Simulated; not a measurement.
Values are calculated unless marked as measured or tabulated.
Neutral curium inside a hard spherical wall (all orbitals vanish at R), configuration held at [Rn] 5f7 6d1 7s2 and not refilled when levels cross. Level of theory: scalar-relativistic Kohn-Sham, LDA (Slater exchange, VWN5 correlation), spin-polarised, spherical densities, finite nucleus; open shells are filled with parallel spins first (spin-orbit coupling, left out, can overturn this in heavy ions); Fermi nuclear charge, rms radius 5.8153 fm (a radial shooting solver on a logarithmic mesh with Libxc functionals). Eigenvalues in eV for spin up, with the zero of energy where the potential of the charges vanishes at infinity; a dash marks a level that is unbound or too diffuse for the functional's potential to be trusted. A positive occupied level is held by the wall or, in an anion where self-interaction has pushed it up, behind a barrier. The pressure on the wall is -dE/dV.

R (bohr),E (hartree),kinetic (hartree),e(6p),e(5f),e(7s),e(6d),"e(7p, empty)","e(7d, empty)",pressure (GPa)
free,-31184.3666,37302.102,-27.107,-8.226,-4.956,-2.612,-1.281,-,0
20,-31184.3666,37302.102,-27.107,-8.226,-4.956,-2.612,-1.280,0.723,< 0.0001
15,-31184.3666,37302.102,-27.106,-8.224,-4.955,-2.611,-1.269,1.173,0.000100
10,-31184.3649,37302.119,-26.989,-8.106,-4.865,-2.507,-0.983,3.015,0.0414
7,-31184.3297,37302.352,-25.995,-7.088,-3.924,-1.572,0.972,8.488,1.79
3,-31180.0849,37320.508,-6.751,14.052,41.790,25.213,67.047,104.37,1860
2.5,-31173.8622,37344.687,11.296,31.219,90.627,51.257,127.90,178.64,7570

Time and hardware: 7 timed runs behind this took 0.39 to 0.41 s of wall time each (median 0.4 s), on one thread (processor not recorded).
